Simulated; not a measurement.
Values are calculated unless marked as measured or tabulated.
Initial-state core-level shifts of neutral thorium when its valence configuration changes from [Rn] 6d2 7s2. Code: a radial shooting solver on a logarithmic mesh with Libxc functionals. Model: Dirac Kohn-Sham, BLYP, spin-unpolarised, spherical densities, finite nucleus; open shells are shared between the two j in proportion to 2j + 1; Fermi nuclear charge, rms radius 5.7848 fm. Shifts are changes of the shell-averaged eigenvalues in eV (positive: less bound); the change of the density at the nucleus, which sets a Mossbauer isomer shift, is in e/bohr^3, on a base of 5.219e+06.

[
 {"valence": "6d3 7s1", "3d": "+1.014", "4f": "+1.004", "5p": "+0.998", "5d": "+1.003", "density at nucleus": "-148.3"},
 {"valence": "5f1 6d2 7s1", "3d": "+5.042", "4f": "+5.030", "5p": "+4.853", "5d": "+4.619", "density at nucleus": "-230.0"},
 {"valence": "6d2 7s1 7p1", "3d": "-1.293", "4f": "-1.295", "5p": "-1.289", "5d": "-1.284", "density at nucleus": "-118.9"},
 {"valence": "6d4", "3d": "+1.829", "4f": "+1.811", "5p": "+1.804", "5d": "+1.815", "density at nucleus": "-278.1"},
 {"valence": "5f0.5 6d2 7s1.5", "3d": "+2.767", "4f": "+2.757", "5p": "+2.650", "5d": "+2.519", "density at nucleus": "-124.9"},
 {"valence": "6d2 7s1.5 7p0.5", "3d": "-0.664", "4f": "-0.665", "5p": "-0.662", "5d": "-0.659", "density at nucleus": "-57.0"},
 {"valence": "5f1 6d1 7s2", "3d": "+4.350", "4f": "+4.345", "5p": "+4.162", "5d": "+3.913", "density at nucleus": "-100.0"},
 {"valence": "6d1.5 7s2 7p0.5", "3d": "-1.257", "4f": "-1.251", "5p": "-1.242", "5d": "-1.241", "density at nucleus": "+25.9"}
]

Cost: 9 timed runs behind this took 0.24 to 0.34 s of wall time each (median 0.27 s), on one thread (processor not recorded).
